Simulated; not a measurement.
## Nudged elastic band run: CH$_{8}$Ge

Input file:

```yaml
crystal:
  periodic: [false, false, false]
  atoms:
    - { symbol: Ge, position_ang: [-0.149691, 0.444617, 0.140218] }
    - { symbol: C, position_ang: [-0.139968, 0.419018, 2.095184] }
    - { symbol: H, position_ang: [-1.151426, 0.292112, 2.483774] }
    - { symbol: H, position_ang: [0.474089, -0.403054, 2.465364] }
    - { symbol: H, position_ang: [0.263295, 1.352453, 2.49041] }
    - { symbol: H, position_ang: [1.278657, 0.634019, -0.406213] }
    - { symbol: H, position_ang: [-1.028187, 1.59771, -0.382658] }
    - { symbol: H, position_ang: [-0.70606, -0.880997, -0.41489] }
    - { symbol: H, position_ang: [1.12153, -3.049068, 0.898531] }
    - { symbol: H, position_ang: [1.277262, -3.31111, 1.578581] }
basis:
  gaussian: { orbitals: def2-mTZVP }
hamiltonian:
  xc: pbe0
neb:
  order_check: false
  images: 5
  f_tol: 0.05
  max_iterations: 60
  final_atoms:
    - { symbol: Ge, position_ang: [-0.06865185, -0.38499039, -0.95337769] }
    - { symbol: C, position_ang: [0.31587762, -0.1955921, 3.14307099] }
    - { symbol: H, position_ang: [-0.75968872, -0.14780235, 2.97523907] }
    - { symbol: H, position_ang: [0.51851229, -0.14961795, 4.21331932] }
    - { symbol: H, position_ang: [0.8001495, 0.644985, 2.64664061] }
    - { symbol: H, position_ang: [1.23277937, 0.38202748, -0.67228347] }
    - { symbol: H, position_ang: [-1.2504932, 0.35936085, -0.31393373] }
    - { symbol: H, position_ang: [-0.28701969, -0.48393663, -2.47154677] }
    - { symbol: H, position_ang: [0.03111054, -1.79845197, -0.36011554] }
    - { symbol: H, position_ang: [0.70692515, -1.13028193, 2.74128822] }
  initial_path:
    images:
      - { positions_ang: [[-0.149691, 0.444617, 0.140218], [-0.139968, 0.419018, 2.095184], [-1.151426, 0.292112, 2.483774], [0.474089, -0.403054, 2.465364], [0.263295, 1.352453, 2.49041], [1.278657, 0.634019, -0.406213], [-1.028187, 1.59771, -0.382658], [-0.70606, -0.880997, -0.41489], [1.12153, -3.049068, 0.898531], [1.277262, -3.31111, 1.578581]] }
      - { positions_ang: [[-0.09866356, 0.29596529, 0.0932345], [-0.09215479, 0.28085232, 2.16654269], [-1.10084664, 0.09742683, 2.54936537], [0.57027798, -0.50691216, 2.53742898], [0.25802516, 1.24262005, 2.55266321], [1.34072866, 0.4160586, -0.44312132], [-0.9226844, 1.48869292, -0.42848387], [-0.71786426, -1.00691722, -0.44783297], [0.97193413, -2.57366181, 0.79457365], [1.03074872, -2.63842482, 1.57393076]] }
      - { positions_ang: [[-0.04763612, 0.14731358, 0.04625101], [-0.04434158, 0.14268665, 2.23790139], [-1.05026727, -0.09725835, 2.61495674], [0.66646696, -0.61077033, 2.60949396], [0.25275533, 1.1327871, 2.61491641], [1.40280032, 0.1980982, -0.48002965], [-0.8171818, 1.37967583, -0.47430973], [-0.72966853, -1.13283744, -0.48077594], [0.82233827, -2.09825562, 0.6906163], [0.78423543, -1.96573964, 1.56928053]] }
      - { positions_ang: [[0.00339131, -0.00133813, -0.00073249], [0.00347162, 0.00452097, 2.30926008], [-0.99968791, -0.29194352, 2.68054811], [0.76265594, -0.71462849, 2.68155894], [0.24748549, 1.02295416, 2.67716962], [1.46487199, -0.0198622, -0.51693797], [-0.7116792, 1.27065875, -0.5201356], [-0.74147279, -1.25875766, -0.51371891], [0.6727424, -1.62284942, 0.58665894], [0.53772215, -1.29305446, 1.56463029]] }
      - { positions_ang: [[-0.02062307, -0.12922221, -0.31828089], [0.10760696, -0.06218338, 2.58719705], [-0.91968818, -0.24389646, 2.77877843], [0.68127472, -0.52629165, 3.19214573], [0.43170683, 0.89696444, 2.66699328], [1.38750778, 0.11410103, -0.56871981], [-0.89128387, 0.96689278, -0.45140164], [-0.58998843, -1.00048398, -1.1663282], [0.45886511, -1.68138361, 0.27106745], [0.59412315, -1.23879695, 1.9568496]] }
      - { positions_ang: [[-0.04463746, -0.2571063, -0.63582929], [0.21174229, -0.12888774, 2.86513402], [-0.83968845, -0.19584941, 2.87700875], [0.59989351, -0.3379548, 3.70273252], [0.61592816, 0.77097472, 2.65681695], [1.31014358, 0.24806425, -0.62050164], [-1.07088853, 0.66312681, -0.38266769], [-0.43850406, -0.74221031, -1.81893748], [0.24498782, -1.73991779, -0.04452405], [0.65052415, -1.18453944, 2.34906891]] }
      - { positions_ang: [[-0.06865185, -0.38499039, -0.95337769], [0.31587762, -0.1955921, 3.14307099], [-0.75968872, -0.14780235, 2.97523907], [0.51851229, -0.14961795, 4.21331932], [0.8001495, 0.644985, 2.64664061], [1.23277937, 0.38202748, -0.67228347], [-1.2504932, 0.35936085, -0.31393373], [-0.28701969, -0.48393663, -2.47154677], [0.03111054, -1.79845197, -0.36011554], [0.70692515, -1.13028193, 2.74128822]] }
```

Command:

```bash
$ dft run input.yaml --threads 1 --pin off --max-ram 2048MiB --backend cpu --events-out ev --progress --plain --runs-dir out
```

Output, in part (warnings, iteration lines, the closing report on the highest movable image, with atoms numbered from 0):

```
NEB end point (image 0): max|allowed force component| = 2.023e-2 eV/Å (the criterion of neb.relax_end_points is 1.000e-2)
NEB end point (image 6): max|allowed force component| = 2.190e-2 eV/Å (the criterion of neb.relax_end_points is 1.000e-2)
NEB iter   1: max|band force component| = 6.211e0 eV/Å  barrier→ = 5.5757 eV  barrier← = 6.0771 eV  Δτ_max = 0.2000 Å  (158 SCF iters)
NEB iter   2: max|band force component| = 3.261e0 eV/Å  barrier→ = 2.6775 eV  barrier← = 3.1789 eV  Δτ_max = 0.2000 Å  (129 SCF iters)
NEB iter   3: max|band force component| = 1.820e0 eV/Å  barrier→ = 2.7559 eV  barrier← = 3.2573 eV  Δτ_max = 0.2000 Å  (129 SCF iters)
NEB iter   4: max|band force component| = 7.556e-1 eV/Å  barrier→ = 3.2740 eV  barrier← = 3.7753 eV  Δτ_max = 0.1945 Å  (123 SCF iters)
NEB iter   5: max|band force component| = 9.023e-1 eV/Å  barrier→ = 4.0425 eV  barrier← = 4.5438 eV  Δτ_max = 0.1022 Å  (132 SCF iters)
NEB iter   6: max|band force component| = 1.031e0 eV/Å  barrier→ = 4.2654 eV  barrier← = 4.7667 eV  Δτ_max = 0.0510 Å  (121 SCF iters)
NEB iter   7: max|band force component| = 9.341e-1 eV/Å  barrier→ = 4.2735 eV  barrier← = 4.7748 eV  Δτ_max = 0.0501 Å  (122 SCF iters)
NEB iter   8: max|band force component| = 8.525e-1 eV/Å  barrier→ = 4.0902 eV  barrier← = 4.5916 eV  Δτ_max = 0.0496 Å  (115 SCF iters)
NEB iter   9: max|band force component| = 1.203e0 eV/Å  barrier→ = 3.8847 eV  barrier← = 4.3861 eV  Δτ_max = 0.0842 Å  (116 SCF iters)
NEB iter  10: max|band force component| = 1.650e0 eV/Å  barrier→ = 3.5699 eV  barrier← = 4.0713 eV  Δτ_max = 0.2000 Å  (119 SCF iters)
NEB iter  11: max|band force component| = 1.249e0 eV/Å  barrier→ = 3.2198 eV  barrier← = 3.7211 eV  Δτ_max = 0.2000 Å  (125 SCF iters)
NEB iter  12: max|band force component| = 2.820e0 eV/Å  barrier→ = 2.4831 eV  barrier← = 2.9844 eV  Δτ_max = 0.0987 Å  (116 SCF iters)
NEB iter  13: max|band force component| = 1.765e0 eV/Å  barrier→ = 2.0116 eV  barrier← = 2.5129 eV  Δτ_max = 0.0987 Å  (122 SCF iters)
NEB iter  14: max|band force component| = 1.189e0 eV/Å  barrier→ = 1.8942 eV  barrier← = 2.3955 eV  Δτ_max = 0.0985 Å  (123 SCF iters)
NEB iter  15: max|band force component| = 1.630e0 eV/Å  barrier→ = 1.7725 eV  barrier← = 2.2738 eV  CI = image 3  Δτ_max = 0.2000 Å  (117 SCF iters)
NEB iter  16: max|band force component| = 2.191e0 eV/Å  barrier→ = 2.1343 eV  barrier← = 2.6356 eV  CI = image 3  Δτ_max = 0.1948 Å  (124 SCF iters)
NEB iter  17: max|band force component| = 2.979e0 eV/Å  barrier→ = 2.3484 eV  barrier← = 2.8497 eV  CI = image 3  Δτ_max = 0.1978 Å  (128 SCF iters)
NEB iter  18: max|band force component| = 3.717e0 eV/Å  barrier→ = 2.7042 eV  barrier← = 3.2055 eV  CI = image 3  Δτ_max = 0.1887 Å  (123 SCF iters)
NEB iter  19: max|band force component| = 3.421e0 eV/Å  barrier→ = 3.4074 eV  barrier← = 3.9088 eV  CI = image 3  Δτ_max = 0.1932 Å  (127 SCF iters)
NEB iter  20: max|band force component| = 2.270e0 eV/Å  barrier→ = 3.7762 eV  barrier← = 4.2775 eV  CI = image 3  Δτ_max = 0.2000 Å  (129 SCF iters)
NEB iter  21: max|band force component| = 1.690e0 eV/Å  barrier→ = 3.6818 eV  barrier← = 4.1832 eV  CI = image 3  Δτ_max = 0.2000 Å  (122 SCF iters)
NEB iter  22: max|band force component| = 1.173e0 eV/Å  barrier→ = 3.6132 eV  barrier← = 4.1146 eV  CI = image 3  Δτ_max = 0.1525 Å  (118 SCF iters)
NEB iter  23: max|band force component| = 5.594e-1 eV/Å  barrier→ = 3.5239 eV  barrier← = 4.0253 eV  CI = image 3  Δτ_max = 0.1074 Å  (116 SCF iters)
NEB iter  24: max|band force component| = 4.243e-1 eV/Å  barrier→ = 3.4579 eV  barrier← = 3.9593 eV  CI = image 3  Δτ_max = 0.0532 Å  (115 SCF iters)
NEB iter  25: max|band force component| = 3.459e-1 eV/Å  barrier→ = 3.4578 eV  barrier← = 3.9591 eV  CI = image 3  Δτ_max = 0.0721 Å  (119 SCF iters)
NEB iter  26: max|band force component| = 2.891e-1 eV/Å  barrier→ = 3.4473 eV  barrier← = 3.9486 eV  CI = image 3  Δτ_max = 0.0570 Å  (118 SCF iters)
NEB iter  27: max|band force component| = 1.434e-1 eV/Å  barrier→ = 3.4375 eV  barrier← = 3.9388 eV  CI = image 3  Δτ_max = 0.0888 Å  (114 SCF iters)
NEB iter  28: max|band force component| = 1.109e-1 eV/Å  barrier→ = 3.4351 eV  barrier← = 3.9364 eV  CI = image 3  Δτ_max = 0.0403 Å  (123 SCF iters)
NEB iter  29: max|band force component| = 8.597e-2 eV/Å  barrier→ = 3.4321 eV  barrier← = 3.9334 eV  CI = image 3  Δτ_max = 0.0202 Å  (106 SCF iters)
NEB iter  30: max|band force component| = 6.897e-2 eV/Å  barrier→ = 3.4312 eV  barrier← = 3.9326 eV  CI = image 3  Δτ_max = 0.0202 Å  (100 SCF iters)
NEB iter  31: max|band force component| = 6.856e-2 eV/Å  barrier→ = 3.4304 eV  barrier← = 3.9318 eV  CI = image 3  Δτ_max = 0.0101 Å  (99 SCF iters)
NEB iter  32: max|band force component| = 3.980e-2 eV/Å  barrier→ = 3.4301 eV  barrier← = 3.9314 eV  CI = image 3  Δτ_max = 0.0000 Å  (216 SCF iters)
Total energy: -57672.79486006 eV, -2119.4361190829 hartree
Atom 0 at     0.072652    -0.233838     0.000743 Å, force    -0.023880    -0.026679    -0.003746 eV/Å
Atom 1 at     0.021862    -0.080176     2.275724 Å, force    -0.020378    -0.000905     0.037819 eV/Å
Atom 2 at    -1.059359    -0.032679     2.401843 Å, force    -0.001947     0.003216    -0.000061 eV/Å
Atom 3 at     0.435721    -0.708215     3.077959 Å, force    -0.008728     0.005861    -0.018518 eV/Å
Atom 4 at     0.468891     0.910287     2.354788 Å, force     0.008188     0.001221    -0.007751 eV/Å
Atom 5 at     1.401953     0.144213    -0.669250 Å, force     0.009804     0.003195    -0.006912 eV/Å
Atom 6 at    -0.740678     1.121798     0.090006 Å, force     0.004580    -0.003215     0.000248 eV/Å
Atom 7 at    -0.893853    -1.219120    -0.681227 Å, force     0.014426     0.016118     0.013628 eV/Å
Atom 8 at     0.966793    -1.759801     0.638819 Å, force    -0.006698     0.012470    -0.003789 eV/Å
Atom 9 at     0.565519    -1.046767     1.458896 Å, force     0.024634    -0.011283    -0.010917 eV/Å
Dipole moment:    -0.061937     0.117783     0.139239 e Å
```

The run converged. Neighbouring images differ by up to 3.5 eV, so the band resolves the path poorly. A vibrational analysis at the climbing image gives one clearly imaginary mode, 1918i cm⁻¹: a first-order saddle point. The orbitals stay closed-shell, which can raise the energy where a bond breaks towards radicals; this wasn't checked here.

Final band (atoms are numbered from 1 in the order of the input):

```tsv
image	path coordinate (Å)	energy (eV)	Ge1–C2 (Å)	H9–H10 (Å)	Ge1–H9 (Å)
0	0.00	0.00	1.96	0.75	3.79
1	1.16	0.02	1.96	0.74	3.29
2	2.33	0.46	1.99	0.75	2.57
3	3.49	3.43	2.28	1.16	1.88
4	4.98	-0.02	3.17	1.76	1.54
5	6.48	-0.49	3.99	2.66	1.54
6	7.98	-0.50	4.12	3.24	1.54
```

The run took 6 min on 1 thread of Arm Neoverse V2, with other jobs on the host, peak memory 0.15 GiB.
